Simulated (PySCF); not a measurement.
Finite-field polarisability of As²⁺ (arsenic, charge +2)

[Ar] 3d10 4s2 4p1, 2P determinant. Computed with PySCF 2.14 in aug-cc-pwCVDZ-PP with ECP10MDF, with scalar relativity through the core potential. Frozen: 3s2 3p6 3d10. Energy changes in a uniform field (μhartree):

| axis | F (au) | HF | MP2 | CCSD | CCSD(T) |
| --- | --- | --- | --- | --- | --- |
| x | 0.0043 | -100.545 | -97.238 | -95.512 | -95.448 |
| x | 0.0086 | -402.194 | -388.970 | -382.066 | -381.809 |
| y | 0.0043 | -98.787 | -96.014 | -94.108 | -94.055 |
| y | 0.0086 | -395.255 | -384.172 | -376.545 | -376.335 |

By symmetry the remaining axis equals x.

(1) Derive α along x at CCSD(T) from the two fields.

(2) And the mean polarisability at each level?

A double-zeta set is small for polarisabilities.

Answers

(1) With ΔE = −αF²/2 − γF⁴/24, α = −(16 ΔE(F) − ΔE(2F))/(6F²) = 10.32 bohr³.

(2) The components xx, yy, zz at CCSD(T) are 10.32, 10.17, 10.32, the third axis being equal by symmetry to one of the two computed. Means: HF 10.81, MP2 10.47, CCSD 10.28, CCSD(T) 10.27 bohr³.
